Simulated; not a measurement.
Te, configuration [Kr] 4d10 5s1 5p5 (not the ground configuration).

Calculated with a radial shooting solver on a logarithmic mesh with Libxc functionals: scalar-relativistic Kohn-Sham, exchange-only LDA, spin-polarised, spherical densities, finite nucleus; open shells are filled with parallel spins first (spin-orbit coupling, left out, can overturn this in heavy ions); Fermi nuclear charge, rms radius 4.7423 fm.

Energy parts (eV):
total: -184584.334
kinetic: 193437.970
electron-nucleus: -446824.307
Hartree: 73285.502
exchange: -4483.498

Orbitals (lengths in bohr, moments of r in powers of bohr; r(90%) holds 90 % of the orbital's charge):
orbital  occ.  eigenvalue (eV)   <1/r>     <r^2>  r(90%)
1s up       1        -31589.73   55.51  0.001050  0.0500
1s down     1        -31589.63   55.51  0.001050  0.0500
2s up       1        -4844.765   12.70   0.01697   0.185
2s down     1        -4844.721   12.70   0.01697   0.185
2p up       3        -4351.753   12.18   0.01341   0.171
2p down     3        -4351.698   12.18   0.01341   0.171
3s up       1        -963.3615   4.537    0.1190   0.474
3s down     1        -963.2823   4.537    0.1190   0.474
3p up       3        -803.0635   4.318    0.1193   0.481
3p down     3        -802.9810   4.318    0.1193   0.481
3d up       5        -559.8765   4.086    0.1045   0.467
3d down     5        -559.8014   4.086    0.1045   0.467
4s up       1        -163.8972   1.825    0.6621    1.11
4s down     1        -163.7153   1.826    0.6611    1.10
4p up       3        -114.1401   1.665    0.7715    1.21
4p down     3        -113.9161   1.667    0.7688    1.20
4d up       5         -41.7453   1.366     1.121    1.50
4d down     5         -41.3175   1.373     1.104    1.49
5s up       1         -15.6973  0.6328     4.800    3.01
5s down     0         -13.9772  0.6313     4.896    3.06
5p up       3          -6.2351  0.4979     7.799    3.92
5p down     2          -4.7340  0.4787     8.704    4.19

The highest occupied level is 5p down at -4.734 eV. The configuration is held as typed, so some empty levels lie below it. The spin density at the nucleus is 62.75 e/bohr^3 (1s 0.13, 2s 0.10, 3s -0.04, 4s -0.30, 5s 62.86).

Run time: the run behind this took 0.21 s on one thread (processor not recorded).
